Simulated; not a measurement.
One change: `C[NH][SnH2][OH]` becomes `C[N](C)[SnH2][OH]`.

PBE0-D4/def2-TZVP geometries, multiplicity 1. Each molecule was computed in one conformer, which needn't be the lowest.

Elements past krypton have def2 core potentials.

| property | `C[NH][SnH2][OH]` |
| --- | --- |
| HOMO–LUMO gap (B3LYP/def2-TZVPP) / eV | 5.98 |
| LUMO energy (PBE/def2-TZVPP) / eV | -1.01 |
| HOMO energy (ωB97M-V/def2-TZVPP) / eV | -9.00 |
| LUMO energy (B3LYP/def2-TZVPP) / eV | -0.47 |
| size of the dipole moment (PBE/def2-TZVPP) / D | 1.76 |
| HOMO energy (PBE/def2-TZVPP) / eV | -5.30 |

(1) Give the same properties after the change, and the shifts. (Estimate.)

Answers

(1) The calculation gave: 
| property | `C[N](C)[SnH2][OH]` | shift |
| --- | --- | --- |
| HOMO–LUMO gap (B3LYP/def2-TZVPP) / eV | 5.54 | -0.44 |
| LUMO energy (PBE/def2-TZVPP) / eV | -1.00 | 0.01 |
| HOMO energy (ωB97M-V/def2-TZVPP) / eV | -8.49 | 0.51 |
| LUMO energy (B3LYP/def2-TZVPP) / eV | -0.46 | 0.01 |
| size of the dipole moment (PBE/def2-TZVPP) / D | 1.76 | 0.00 |
| HOMO energy (PBE/def2-TZVPP) / eV | -4.91 | 0.39 |

Dipoles are sizes alone; their direction can turn.

B3LYP here is the variant with VWN-RPA as its local correlation; programs differ in this.

Positive LUMOs are unbound, so they and the gaps depend on the basis.

Wall-clock times of runs on species here (11 to 14 atoms): PBE0-D4/def2-TZVPP single point (2 runs), 1.8 to 2.6 s each on 2 to 4 threads, plus one NVIDIA H100 GPU for one of the runs; PBE0-D4/def2-TZVP relaxation (2 runs), 16 to 25 s each on 2 to 4 threads, plus one NVIDIA H100 GPU for one of the runs. They ran on AMD EPYC 7R13 or Arm Neoverse V1. The hosts and some GPUs were shared, and the program was a development build.
